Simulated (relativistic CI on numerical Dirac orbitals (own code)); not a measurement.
Calculated at this level of theory: Dirac-Coulomb-Breit CI, KLI orbitals optimised for each configuration, model QED (radiative potential, 1s self-energy scaled to tabulated hydrogen-like ionisation energies), unscaled Slater integrals (own radial code, finite nucleus).

The strongest absorption lines from the ground level of an ion, among the configurations computed and to levels below about 1110 eV (vacuum wavelength in nm, gf): 1.6190 (0.19), 2.9999 (3.4), 3.4887 (1.4).

Question: Which ion is it?
A. Ds⁴⁶⁺
B. Ds⁴⁸⁺
C. Sg⁴²⁺
D. Fl⁵⁰⁺

Answer: A. Ds⁴⁶⁺ has 64 electrons and the ground level 4f14 5s2 5p2 3P_0; the strongest line goes to 4f14 5s2 5p 5d 3D°_1. The pattern of lines fixes the number of electrons, and along that sequence the line energies rise steadily with the charge (about as its square where n changes within one kind of shell, about linearly where n is kept but much faster in heavy ions where fine structure, which grows about as Z⁴, sets the gap, and irregularly where shells cross), which fixes Z. Configurations outside the model, such as inner-shell arrays, can give stronger lines. At this charge energies of transitions that change n are usually good to better than 1 %, and those within a shell (Δn = 0) to a few per cent.

LS names give the leading component of a level, which can be under half, so a name can repeat, a term be missing and a line seem to break the LS rules.

Run time: the calculation behind this needed 2.2 s (wall time) on one thread (processor not recorded).
